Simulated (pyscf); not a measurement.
This saddle point was located with ωB97X-D3(BJ)/def2-SVP in PySCF.

```
Si
Cl 1 2.0548
Cl 1 2.0915 2 103.10
Si 1 2.2503 2 112.81 3 -141.20
H 4 1.4835 1 112.52 2 -163.31
H 4 1.5099 5 107.77 1 155.01
Cl 1 2.4100 2 95.60 3 153.30
```
Charge 0, spin multiplicity 2.

Surface: doublet, charge 0. Lowest wavenumbers (cm⁻¹): 1273i, 71, 122, 140, 186.

Problem. What reaction is this the transition state of?

Solution. •H₂Si–Si(Cl)(Cl)–Cl <-> Cl–SiH₂–Si•(Cl)–Cl, a group migration read from left to right: Cl–Si broken and Cl–Si formed. At ωB97M-D3(BJ)/def2-TZVP it lies +209.5 kJ/mol from the left side and +204.8 kJ/mol from the right (each side as separated species at their lowest minima found). One saddle was located; it need not be the lowest between these sides.
